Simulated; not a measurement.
Species: Pb2+. Configuration: [Xe] 4f14 5d9 6s2 5f1 (not the ground configuration). All-electron calculation, Dirac Kohn-Sham, PBE, spin-unpolarised, spherical densities, finite nucleus; open shells are shared between the two j in proportion to 2j + 1; Fermi nuclear charge, rms radius 5.5012 fm. Program: a radial shooting solver on a logarithmic mesh with Libxc functionals.

Normalised radial functions P(r) = r R(r) (large component), r in bohr:

```
   r/bohr * 5d5/2, o 6p1/2, + 5f5/2 (the largest magnitude, 0.999, reaches the edge; | marks zero, & curves that meet)
 0.001613                             &
 0.001908                             &
 0.002239                             &
 0.002627                             &
 0.003083                             &
 0.003618                             &
  0.00428                             &o
 0.005023                             &o
 0.005894                             &o
 0.006917                             &o
 0.008182                             &o
 0.009602                             &o
  0.01127                             & o
  0.01322                             & o
  0.01552                             & o
  0.01836                             +* o
  0.02154                             +* o
  0.02528                             +* o
  0.02967                             + *o
  0.03509                             + *o
  0.04118                             +  &
  0.04833                             + o  *
  0.05671                             +o    *
  0.06655                             &      *
  0.07873                           o +       *
  0.09239                          o  +        *
   0.1084                         o   |+       *
   0.1272                         o   |+      *
   0.1505                          o  |+   *
   0.1766                            o|&
   0.2073                         *   | &
   0.2432                    *        | +  o
   0.2854                 *           | +   o
   0.3376               *             | +   o
   0.3962                 *           | +o
    0.465                       *    o|+
   0.5456                       o     |+*
   0.6455                    o        +          *
   0.7575                   o       + |                  *
   0.8889                      o   +  |                        *
    1.043                         + o |                          *
    1.224                        +    |    o                    *
    1.448                       +     |           o         *
    1.699                      +      |                o*
    1.994                     +       |           *       o
     2.34                   +         |       *           o
    2.768                  +          |   *            o
    3.249                 +           | *          o
    3.812                 +           |*       o
    4.474                 +           *    o
     5.25                  +          *  o
     6.21                   +         *o
    7.288                      +      &
    8.552                        +    &
    10.04                          +  &
    11.87                            +&
    13.93                             &
    16.35                             &
```

5d5/2: eigenvalue -45.068 eV, 2 radial nodes at r = 0.185, 0.528 bohr, <r> = 1.27 bohr, 90 % of the charge inside 1.91 bohr. 6p1/2 (empty): eigenvalue -23.317 eV, 4 radial nodes at r = 0.0630, 0.186, 0.443, 1.09 bohr, <r> = 2.42 bohr, 90 % of the charge inside 3.51 bohr. 5f5/2: eigenvalue -6.479 eV, 1 radial node at r = 0.597 bohr, <r> = 4.75 bohr, 90 % of the charge inside 7.40 bohr.

The run behind this needed 0.18 s (wall time) on one thread of Arm Neoverse V2. The host was shared with other jobs.
